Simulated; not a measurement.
The numbers below are computed, except where a source is named.
Am65+, 30 electrons, occupied as [Ar] 3d10 4s2 (the NIST ground configuration). Code: a radial shooting solver on a logarithmic mesh with Libxc functionals. Model: scalar-relativistic Kohn-Sham, BLYP, spin-polarised, spherical densities, finite nucleus; Fermi nuclear charge, rms radius 5.9048 fm.

Normalised radial functions P(r) = r R(r), r in bohr:

| r | 3s | 4p |
|---|---|---|
| 0.0009576 | 0.6163 | 0.0140 |
| 0.001071 | 0.6594 | 0.0167 |
| 0.001208 | 0.7074 | 0.0203 |
| 0.001362 | 0.7571 | 0.0245 |
| 0.001535 | 0.8082 | 0.0296 |
| 0.001717 | 0.8566 | 0.0353 |
| 0.001936 | 0.9086 | 0.0426 |
| 0.002183 | 0.9599 | 0.0514 |
| 0.002461 | 1.0096 | 0.0620 |
| 0.002753 | 1.0532 | 0.0738 |
| 0.003104 | 1.0955 | 0.0887 |
| 0.0035 | 1.1313 | 0.1066 |
| 0.003946 | 1.1584 | 0.1279 |
| 0.004413 | 1.1736 | 0.1512 |
| 0.004976 | 1.1762 | 0.1805 |
| 0.00561 | 1.1614 | 0.2150 |
| 0.006326 | 1.1258 | 0.2550 |
| 0.007075 | 1.0704 | 0.2981 |
| 0.007978 | 0.9839 | 0.3507 |
| 0.008995 | 0.8659 | 0.4103 |
| 0.01014 | 0.7135 | 0.4770 |
| 0.01134 | 0.5387 | 0.5451 |
| 0.01279 | 0.3162 | 0.6237 |
| 0.01442 | 0.0591 | 0.7061 |
| 0.01626 | -0.2278 | 0.7896 |
| 0.01819 | -0.5149 | 0.8649 |
| 0.0205 | -0.8314 | 0.9374 |
| 0.02312 | -1.1399 | 0.9947 |
| 0.02607 | -1.4184 | 1.0279 |
| 0.02916 | -1.6281 | 1.0284 |
| 0.03287 | -1.7714 | 0.9861 |
| 0.03706 | -1.8020 | 0.8892 |
| 0.04179 | -1.6941 | 0.7294 |
| 0.04674 | -1.4522 | 0.5197 |
| 0.0527 | -1.0370 | 0.2320 |
| 0.05942 | -0.4723 | -0.1096 |
| 0.067 | 0.2086 | -0.4822 |
| 0.07494 | 0.9010 | -0.8267 |
| 0.08449 | 1.6354 | -1.1481 |
| 0.09526 | 2.2827 | -1.3672 |
| 0.1074 | 2.7650 | -1.4305 |
| 0.1201 | 3.0137 | -1.3116 |
| 0.1355 | 3.0382 | -0.9760 |
| 0.1527 | 2.8244 | -0.4415 |
| 0.1722 | 2.4235 | 0.2339 |
| 0.1926 | 1.9502 | 0.9066 |
| 0.2172 | 1.4202 | 1.5604 |
| 0.2448 | 0.9416 | 2.0320 |
| 0.2761 | 0.5634 | 2.2407 |
| 0.3088 | 0.3150 | 2.1792 |
| 0.3482 | 0.1497 | 1.8825 |
| 0.3925 | 0.0619 | 1.4437 |
| 0.4426 | 0.0219 | 0.9790 |
| 0.495 | 0.0071 | 0.6057 |
| 0.5582 | 0.0018 | 0.3167 |
| 0.6293 | 0.0004 | 0.1427 |
| 0.7096 | 0.0001 | 0.0544 |
| 0.7936 | 0.0000 | 0.0184 |
| 0.8948 | 0.0000 | 0.0046 |

3s: eigenvalue -9951.2 eV, 2 radial nodes at r = 0.0148, 0.0647 bohr, <r> = 0.138 bohr, 90 % of the charge inside 0.203 bohr. 4p (empty): eigenvalue -4500.8 eV, 2 radial nodes at r = 0.0573, 0.165 bohr, <r> = 0.284 bohr, 90 % of the charge inside 0.405 bohr.

Run time: the run behind this took 0.23 s of wall time on one thread (processor not recorded).
